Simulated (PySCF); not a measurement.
Several orderings of computed values.

Each SMILES stands for a single optimised conformer of the isolated species, non-relativistic unless stated; the electronic structure was computed with PySCF and density fitting.

Dipoles, sizes and rotational constants follow the conformer. The torsions of the flexible species, by atom-mapped SMILES:
- `[SiH3:1][CH2:2][C:3]1=[CH:4][SiH2:5][CH2:6]1`: Si1–C2–C3–C4 -100°
- `[H]/[N:6]=[CH:5]/[C@H:4]([C:2](=[CH2:1])[Cl:3])[O:7][CH3:8]`: C1–C2–C4–C5 -112°, C2–C4–C5–N6 -112°, C2–C4–O7–C8 168°
- `[NH2:1][c:2]1[cH:3][cH:4][cH:5][cH:6][c:7]1[Cl:8]`: H–N1–C2–C3 22°, H–N1–C2–C3 165°
- `[SiH3:1][SiH2:2][C@@H:3]1[CH2:4][O:5][SiH2:6]1`: Si1–Si2–C3–C4 47°
- `[SiH3:1][O:2][C@:3]1([SiH3:4])[CH2:5][SiH2:6]1`: Si1–O2–C3–Si4 140°
- `[SiH3:1][SiH2:2][CH:3]1[CH2:4][CH2:5][CH2:6]1`: Si1–Si2–C3–C4 -164°
- `[NH2:1][c:2]1[cH:3][cH:4][cH:5][c:6]([Cl:7])[cH:8]1`: H–N1–C2–C3 21°, H–N1–C2–C3 163°
- `[O:1]=[C:2]([F:3])[C:4]([F:5])([F:6])[F:7]`: O1–C2–C4–F5 -121°
- `[F:1][C:2]([F:3])=[C:4]([F:5])[SiH2:6][PH3+:7]`: C2–C4–Si6–P7 -1°

Task: Rank by HOMO–LUMO gap, highest first (CAM-B3LYP/def2-SVPD at GFN2-xTB geometries).
A. `O[SiH3]`
B. `[H]/N=C/[C@@H](OC)C(=C)Cl`
C. `[SiH3]CC1=C[SiH2]C1`
D. `[SiH3]O[C@]1([SiH3])C[SiH2]1`
E. `[SiH3][SiH2][C@@H]1CO[SiH2]1`
F. `Nc1ccccc1Cl`

Result: A (10.89 eV), E (9.69 eV), C (9.30 eV), B (9.03 eV), D (8.46 eV), F (8.00 eV).

Task: Rank by electronic spatial extent ⟨r²⟩ about the centre of nuclear charge, lowest first (CAM-B3LYP/def2-SVPD at GFN2-xTB geometries).
A. `O[SiH3]`
B. `C(=N\[H])/[C@H](C(Cl)=C)OC`
C. `[SiH3][SiH2][C@@H]1CO[SiH2]1`
D. `Nc1cccc(Cl)c1`
E. `c1(ccccc1Cl)N`
F. `[SiH3][SiH2]C1CCC1`
G. `[SiH3]CC1=C[SiH2]C1`

Result: A (137 bohr²), E (1082 bohr²), G (1176 bohr²), D (1204 bohr²), F (1220 bohr²), B (1264 bohr²), C (1276 bohr²).

Task: Give the two extremes of that set in Å².

Result: `O[SiH3]`: 38 Å²; `[SiH3][SiH2][C@@H]1CO[SiH2]1`: 357 Å².

Task: Rank by smallest rotational constant, highest first (GFN2-xTB).
A. `C([SiH3])C#CC[SiH3]`
B. `O=C(F)C(F)(F)F`
C. `FC(F)=C(F)[SiH2][PH3+]`
D. `NC1=CC(Cl)=CC=C1`
E. `O[SiH3]`
F. `c1cccc(c1Cl)N`

Result: E (14.009 GHz), B (2.021 GHz), F (1.023 GHz), D (0.898 GHz), C (0.833 GHz), A (0.718 GHz).

Task: By how much do the two ends of that ranking differ?

Result: By 13.291 GHz, between `O[SiH3]` and `[SiH3]CC#CC[SiH3]`.

Task: Rank by static isotropic polarisability, lowest first (CAM-B3LYP/def2-SVPD at GFN2-xTB geometries).
A. `[SiH2]([C@H]1[SiH2]OC1)[SiH3]`
B. `[H]/N=C/[C@@H](OC)C(=C)Cl`
C. `[SiH3][SiH2]C1CCC1`
D. `[SiH3]O`
E. `[SiH3]O[C@]1([SiH3])C[SiH2]1`
F. `[SiH3]CC1=C[SiH2]C1`
G. `NC1=CC=CC=C1Cl`

Result: D (32.0 au), B (85.8 au), G (91.2 au), F (99.4 au), C (101.2 au), A (104.5 au), E (107.0 au).

Task: Rank by lowest triplet excitation (Tamm–Dancoff), lowest first (TDA CAM-B3LYP/def2-SVPD at GFN2-xTB geometries).
A. `NC1=CC=CC=C1Cl`
B. `[SiH3][SiH2][C@@H]1CO[SiH2]1`
C. `[SiH3][SiH2]C1CCC1`
D. `O[SiH3]`
E. `[H]/N=C/[C@@H](OC)C(=C)Cl`
F. `[SiH3]O[C@]1([SiH3])C[SiH2]1`

Result: A (3.91 eV), E (4.16 eV), F (4.43 eV), B (5.96 eV), C (6.12 eV), D (6.80 eV).

Task: Rank by lowest singlet excitation, highest first (TDDFT CAM-B3LYP/def2-SVPD at GFN2-xTB geometries).
A. `[C@H]1([SiH2][SiH3])[SiH2]OC1`
B. `O[SiH3]`
C. `c1cc(c(cc1)Cl)N`
D. `C1C(CC1)[SiH2][SiH3]`
E. `[SiH3]CC1=C[SiH2]C1`

Result: B (7.17 eV), D (6.88 eV), E (6.40 eV), A (6.28 eV), C (4.86 eV).

Task: By how much do the two ends of that ranking differ?

Result: By 2.31 eV, between `O[SiH3]` and `Nc1ccccc1Cl`.

Cost: 11 timed runs behind this (inputs of 6 to 18 atoms) needed 2.6 s to 1.8 min of wall time each (median 46 s), on one thread of various Arm Neoverse and Intel Xeon processors (where recorded). Some hosts were shared with other jobs, which can slow a run.
